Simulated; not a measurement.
Question: Coulomb parameter of the 4d shell of neutral niobium in the model configuration [Kr] 4d3.5 5s1.5, as a second difference U = [E(n + 0.5) + E(n - 0.5) - 2 E(n)] / (0.5)^2 with all orbitals relaxed. "Bare": the charge of the atom changes with n. "Screened": the 5s shell takes up the change at fixed total charge, which measures U(4d,4d) + U(5s,5s) - 2 U(4d,5s). Calculated with a radial shooting solver on a logarithmic mesh with Libxc functionals: scalar-relativistic Kohn-Sham, PBE, spin-unpolarised, spherical densities, finite nucleus; Fermi nuclear charge, rms radius 4.324 fm. Estimate both.

Answer: U(bare) = 7.525 eV, U(screened by 5s) = 0.894 eV, against the Slater integral F0(4d,4d) = 11.802 eV with frozen orbitals. The step up makes a negative ion, whose loosely bound charge lowers the bare value.

Run times: 5 timed runs behind this needed 0.14 to 0.15 s of wall time each (median 0.14 s), on one thread (processor not recorded).
